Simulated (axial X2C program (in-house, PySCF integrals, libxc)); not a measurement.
**Nuclear properties of RaSe**

Computed with an axial X2C code built on PySCF integrals: two-component X2C with atomic mean-field Coulomb and Gaunt terms, Gaussian nuclei, basis Ra dyall-cv3z, Se dyall-cv3z with contracted cores.

R = 2.742 Å (near the PBE0 minimum at charge 0 of the determinant lowest at the starting distance; the state shown can have its own minimum elsewhere).

Input and command:
```json
{"zs": [88, 34], "q": 0, "bas": ["dyall-cv3z", "dyall-cv3z"], "r0": 2.8, "levels": ["PBE0", "HF", "PBE", "BP86", "LDA"], "nst": 2}
```
```bash
python soeom.py task.json out
```

Keys: zs atomic numbers; q charge; bas basis sets; r0 starting distance in Å; levels methods; nst determinants followed.

Determinant lowest in the PBE0 search, Ω = 0 (closed shell), highest spinor 76% Se p, 17% Ra d, 4% Ra f:

```json
{"level": "PBE0", "qzz Ra (a.u.)": "-0.79", "qzz Se (a.u.)": "0.44", "μ (D)": "-10.85"}
{"level": "HF", "qzz Ra (a.u.)": "0.27", "qzz Se (a.u.)": "-0.42", "μ (D)": "-13.61"}
{"level": "PBE", "qzz Ra (a.u.)": "-1.43", "qzz Se (a.u.)": "0.79", "μ (D)": "-9.59"}
{"level": "BP86", "qzz Ra (a.u.)": "-1.62", "qzz Se (a.u.)": "0.73", "μ (D)": "-9.62"}
{"level": "LDA", "qzz Ra (a.u.)": "-1.93", "qzz Se (a.u.)": "0.81", "μ (D)": "-9.58"}
```

Determinant 1.23 eV from it at PBE0 and this distance, Ω = 2 (⟨Sz⟩ = 1.00, ⟨Lz⟩ = 1.00 at PBE0), spin on the atoms Ra 0.52, Se 0.48:

```json
{"level": "PBE0", "Eeff magnitude (GV/cm)": "52.3", "Ws magnitude Ra (kHz)": "34.8", "A∥/gI Ra (MHz)": "2470", "qzz Ra (a.u.)": "-4.34", "A∥/gI Se (MHz)": "314", "qzz Se (a.u.)": "-4.26", "μ (D)": "-4.57"}
{"level": "HF", "Eeff magnitude (GV/cm)": "62.3", "Ws magnitude Ra (kHz)": "41.5", "A∥/gI Ra (MHz)": "2260", "qzz Ra (a.u.)": "-5.58", "A∥/gI Se (MHz)": "287", "qzz Se (a.u.)": "-4.66", "μ (D)": "-4.27"}
{"level": "PBE", "Eeff magnitude (GV/cm)": "47.6", "Ws magnitude Ra (kHz)": "31.6", "A∥/gI Ra (MHz)": "2360", "qzz Ra (a.u.)": "-4.00", "A∥/gI Se (MHz)": "321", "qzz Se (a.u.)": "-4.14", "μ (D)": "-4.39"}
{"level": "BP86", "Eeff magnitude (GV/cm)": "48.8", "Ws magnitude Ra (kHz)": "32.3", "A∥/gI Ra (MHz)": "2430", "qzz Ra (a.u.)": "-4.05", "A∥/gI Se (MHz)": "332", "qzz Se (a.u.)": "-4.20", "μ (D)": "-4.42"}
{"level": "LDA", "Eeff magnitude (GV/cm)": "49.7", "Ws magnitude Ra (kHz)": "32.9", "A∥/gI Ra (MHz)": "2460", "qzz Ra (a.u.)": "-4.11", "A∥/gI Se (MHz)": "354", "qzz Se (a.u.)": "-4.24", "μ (D)": "-4.47"}
```

Eeff is the effective electric field on the electron electric dipole moment in this Ω state and Ws the scalar–pseudoscalar constant of the nucleus named (defined with the proton number Z and per Ω); A∥ (defined per Ω) follows by multiplying with gI = μI/(I μN); qzz is the electric field gradient, eQq0 = 234.96 MHz × Q/barn × qzz; μ is positive if the Se end (last atom) is positive. The operators were transformed with the bare-nucleus X2C matrices; with these basis sets, hyperfine constants and field gradients can be off by tens of per cent, and where levels differ in sign neither size nor sign is settled.

Each state is one determinant with collinear spin, which with several unpaired electrons need not be a pure state. Unrestricted Hartree–Fock can overshoot spin polarisation at the nuclei. With several open shells hyperfine constants can be off by a factor of several. Open-shell Ω = 0 determinants with evenly filled partner blocks cannot be reached by this program, so the Ω shown need not be the lowest component. The search compared states at one distance, so a state with another bond length can lie lower. Where a field gradient or hyperfine factor spreads by more than a factor of two over the levels, a constant derived from it is not to be relied on. PBE0 term energies can be off by some tenths of an eV.

Cost: of two timed runs behind this (inputs of 2 atoms), the shorter took 6 s of wall time and the longer 9 s, on one thread of Intel Xeon 6975P-C (Granite Rapids). The hosts were shared with other jobs, which can slow a run.
